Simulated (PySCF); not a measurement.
## 3-Fluoropyridine: calculation and literature

Structure with atom numbers: `[F:1][c:2]1[cH:3][cH:4][cH:5][n:6][cH:7]1` (H(Xn): hydrogen on atom n).

Published estimates (parent shift plus substituent increments) and measurements: δ $^{13}$C C2 159.8; C5 145.9; C7 138.3; C4 124.5; C3 122.7; δ $^{1}$H H(C7) 8.54; H(C5) 8.46; H(C3) 7.41; H(C4) 7.29 ppm (estimated from measurements, as parent shift plus tabulated substituent increment; solution, not stated per compound (mostly CDCl3 or CCl4); Pretsch, Buehlmann, Badertscher, Structure Determination of Organic Compounds, 4th ed. (2009)).

PySCF 2.14 calculation with geometry: PBE0-D3(BJ)/def2-TZVP and B97-2/pcSseg-2 with gauge-including orbitals; no solvent, single conformer, relativity neglected.

Problem. What does the calculation give, and how does it compare?

Solution. 
Reference values: estimated from measurements, as parent shift plus tabulated substituent increment (solution, not stated per compound (mostly CDCl3 or CCl4); Pretsch, Buehlmann, Badertscher, Structure Determination of Organic Compounds, 4th ed. (2009)).
```
atoms    quantity  reference  computed  computed, scaled
   C2  δ $^{13}$C      159.8     169.2             161.2
   C5  δ $^{13}$C      145.9     152.8             145.4
   C7  δ $^{13}$C      138.3     146.3             139.1
   C4  δ $^{13}$C      124.5     129.7             123.1
   C3  δ $^{13}$C      122.7     127.9             121.4
H(C7)   δ $^{1}$H       8.54      8.81              8.41
H(C5)   δ $^{1}$H       8.46      8.72              8.32
H(C3)   δ $^{1}$H       7.41      7.49              7.16
H(C4)   δ $^{1}$H       7.29      7.40              7.08
```

Computed shifts are σ(ref) − σ with the named reference compound (TMS for H and C) calculated as an isolated molecule at the same level. The measured values may be among those fitted. Scaled to experiment by linear calibration (H and C: mostly CDCl3 data, vs TMS): $^{13}$C (scatter 2.0 ppm rms, 2.1 ppm with the 1 outlier that the fit left out); $^{1}$H (scatter 0.14 ppm rms, 0.16 ppm with the 4 outliers that the fit left out). Occasional misses reach two or three times the rms, and more in compound classes unlike the fitted ones.

Problem. How far are the unscaled $^{13}$C shifts from the references?

Solution. Mean signed difference +6.94 ppm, mean absolute 6.94 ppm over 5 comparisons; the largest is +9.4 ppm at C2 (aromatic carbon bearing fluorine).

Problem. How far are the unscaled $^{1}$H shifts from the references?

Solution. Mean signed difference +0.18 ppm, mean absolute 0.18 ppm over 4 comparisons; the largest is +0.27 ppm at H(C7) (hydrogen on an aromatic CH next to a ring nitrogen).

The B97-2/pcSseg-2 NMR shielding run behind this (11 atoms in its input) took 29 s on one thread of Arm Neoverse V2, with a peak memory of 1.2 GiB. The host was shared, so the time is rough.
